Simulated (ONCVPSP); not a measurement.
**Configuration tests for Lr (Z = 103) (ONCV)**

```
Element                 : Lr (Z = 103)
Generator               : ONCVPSP 4.0.1
Type                    : optimised norm-conserving Vanderbilt (ONCV)
Functional              : PBE
Relativity              : scalar-relativistic
Frozen core             : [Xe] 4f14 5d10 5f14
Valence charge          : 11
Reference configuration : 6s2 6p6 6d1 7s1.75 (charge +0.25)
Partial waves           : 6s+7s: rc 1.75 bohr, ncon 3, nbas 6, qcut 5.6 1/bohr, 2 projectors; 6p: rc 2.20 bohr, ncon 4, nbas 8, qcut 7.2 1/bohr, 2 projectors, debl 3 Ha; 6d: rc 2.50 bohr, ncon 4, nbas 7, qcut 3.9 1/bohr, 2 projectors, debl 0.6 Ha
Local potential         : polynomial inside 1.60 bohr (lpopt 5, dvloc0 0 Ha)
Core correction         : Teter function, fcfact 5.25, rcfact 1.7
```

Energies are relative to the spin-unpolarised reference configuration 6s2 6p6 6d1 7s1.75; without spin polarisation the order of configurations can differ from experiment.

| valence configuration | charge | ΔE all-electron (eV) | error AE − PS (meV) |
| --- | --- | --- | --- |
| 6s2 6p6 6d1 7s2 | 0 | -1.463 | -0.1 |
| 6s2 6p6 6d1 7s1 | +1 | 6.528 | -27 |

(1) What are ΔE and the potential's error for 6s2 6p6 6d1 7s0?

(2) What are ΔE and the potential's error for 6s2 6p6 6d1.5 7s1.5?

Levels in the configuration 6s2 6p6 6d1 7s2:

| level | all-electron (eV) | pseudo (eV) |
| --- | --- | --- |
| 6s | -70.996 | -70.985 |
| 6p | -29.770 | -29.769 |
| 6d | -1.300 | -1.297 |
| 7s | -5.195 | -5.186 |

Results:

(1) ΔE = 20.720 eV all-electron; the error (AE − PS) is -233 meV.

(2) ΔE = 0.486 eV all-electron; the error (AE − PS) is -3.8 meV.

The ONCVPSP run behind this needed 4.7 s of wall time on one thread (processor not recorded).
